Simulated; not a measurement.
Results of a calculation; reference values are marked as such.
The iron ion Fe18+, configuration [He] 2s1.75 2p4.25 (fractional occupations, a model configuration).

Level of theory: Dirac Kohn-Sham, LDA (Slater exchange, Perdew-Wang correlation), spin-unpolarised, spherical densities, finite nucleus; open shells are shared between the two j in proportion to 2j + 1; Fermi nuclear charge, rms radius 3.7377 fm (a radial shooting solver on a logarithmic mesh with Libxc functionals).

Energy parts (eV):
| part | energy |
|---|---|
| total | -28530.134 |
| kinetic | 28974.280 |
| electron-nucleus | -61201.942 |
| Hartree | 4556.717 |
| exchange-correlation | -859.189 |

Orbitals (lengths in bohr, moments of r in powers of bohr; r(max) is where P^2 peaks):
orbital     occ.  eigenvalue (eV)   r(max)     <r^2>  small-component weight
1s1/2          2        -7793.096  0.03830  0.004586                8.74e-03
2s1/2       1.75        -1515.960   0.2171   0.07663                1.76e-03
2p1/2    1.41667        -1424.616   0.1717   0.05912                1.74e-03
2p3/2    2.83333        -1410.558   0.1740   0.06044                1.72e-03

The highest occupied level is 2p3/2 at -1410.6 eV. The density falls to 0.001 e/bohr^3 at r = 0.84 bohr.

Cost: the run behind this took 0.05 s of wall time on one thread (processor not recorded).
